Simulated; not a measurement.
Trend from Tl to U: ionisation energy by Delta-SCF between NIST ground configurations, and size. Calculated with a radial shooting solver on a logarithmic mesh with Libxc functionals: Dirac Kohn-Sham, PBE, spin-unpolarised, spherical densities, point nucleus; open shells are shared between the two j in proportion to 2j + 1.

| species | configuration | configuration of the ion | IE (eV) | NIST (eV) | kind | outermost | <r> outermost (bohr) |
|---|---|---|---|---|---|---|---|
| Tl | [Hg] 6p1 | [Hg] | 5.273 | 6.108 | exp. | 6p3/2 | 4.05 |
| Pb | [Hg] 6p2 | [Hg] 6p1 | 6.698 | 7.417 | exp. | 6p3/2 | 3.54 |
| Bi | [Hg] 6p3 | [Hg] 6p2 | 8.060 | 7.286 | exp. | 6p3/2 | 3.20 |
| Po | [Hg] 6p4 | [Hg] 6p3 | 9.387 | 8.418 | exp. | 6p3/2 | 2.95 |
| At | [Hg] 6p5 | [Hg] 6p4 | 10.698 | 9.318 | exp. | 6p3/2 | 2.76 |
| Rn | [Rn] | [Hg] 6p5 | 12.007 | 10.749 | exp. | 6p3/2 | 2.60 |
| Fr | [Rn] 7s1 | [Rn] | 4.033 | 4.073 | exp. | 7s1/2 | 5.52 |
| Ra | [Rn] 7s2 | [Rn] 7s1 | 5.442 | 5.278 | exp. | 7s1/2 | 4.74 |
| Ac | [Rn] 6d1 7s2 | [Rn] 7s2 | 5.109 | 5.380 | exp. | 7s1/2 | 4.34 |
| Th | [Rn] 6d2 7s2 | [Rn] 6d1 7s2 | 6.188 | 6.307 | exp. | 7s1/2 | 4.07 |
| Pa | [Rn] 5f2 6d1 7s2 | [Rn] 5f2 7s2 | 5.383 | 5.9 | semi-emp. | 7s1/2 | 4.14 |
| U | [Rn] 5f3 6d1 7s2 | [Rn] 5f3 7s2 | 5.402 | 6.194 | exp. | 7s1/2 | 4.07 |

Reference values: NIST Atomic Spectra Database (exp. = measured, semi-emp. = semi-empirical, theory = theoretical value adopted there). Spin polarisation and multiplet splitting are left out, so open shells lie too high by an amount that depends on their filling. Sharing an open shell by 2j + 1 raises it above the true ground level by a part of the spin-orbit splitting, which enters the differences from NIST.

Beside tabulated values, note that spin-unpolarised runs miss the spin-polarisation part of the exchange energy of open shells.

Timing: 24 timed runs behind this needed 0.17 to 0.22 s of wall time each (median 0.19 s), on one thread (processor not recorded).
